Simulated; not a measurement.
All-electron atom: Es19+ in [Hg] (the NIST ground configuration).

Calculated with a radial shooting solver on a logarithmic mesh with Libxc functionals: scalar-relativistic Kohn-Sham, LDA (Slater exchange, Perdew-Wang correlation), spin-polarised, spherical densities, point nucleus.

Energy parts (hartree):
total: -33702.5784
kinetic: 41188.1822
electron-nucleus: -85523.6685
Hartree: 11140.0617
exchange-correlation: -507.1537

Orbitals (lengths in bohr, moments of r in powers of bohr):
\begin{tabular}{lrrr}
orbital & occ. & eigenvalue (hartree) & <r^4> \\ \hline
1s & 2 & -5133.597 & 1.303e-07 \\
2s & 2 & -1000.333 & 0.00001719 \\
2p & 6 & -809.0641 & 0.00001709 \\
3s & 2 & -269.8254 & 0.0006050 \\
3p & 6 & -217.6914 & 0.0007704 \\
3d & 10 & -177.8701 & 0.0006010 \\
4s & 2 & -82.67706 & 0.01172 \\
4p & 6 & -65.68032 & 0.01697 \\
4d & 10 & -50.50725 & 0.02072 \\
4f & 14 & -35.10705 & 0.02080 \\
5s & 2 & -30.13321 & 0.1775 \\
5p & 6 & -24.48790 & 0.2811 \\
5d & 10 & -19.01597 & 0.4466 \\
6s & 2 & -14.54560 & 1.950 \\
6p & 0 & -12.44591 & 3.023 \\
7s & 0 & -8.65584 & 13.08 \\
\end{tabular}

The highest occupied level is 6s at -395.81 eV. Summed over all electrons, <r^2> = 15.37 bohr^2, which gives a Langevin (diamagnetic) susceptibility term of -12.2 x 10^-6 cm^3/mol. For comparison, the ionisation energy in NIST's Atomic Spectra Database is 398 eV (theoretical). In exact Kohn-Sham theory the highest level is minus the ionisation energy, but local and semilocal functionals leave it too shallow, through self-interaction and a potential that decays too fast; potentials with the right tail come closer.

Beside tabulated values, note that scalar-relativistic runs lack spin-orbit coupling.

Timing: the calculation behind this needed 0.33 s on one thread (processor not recorded).
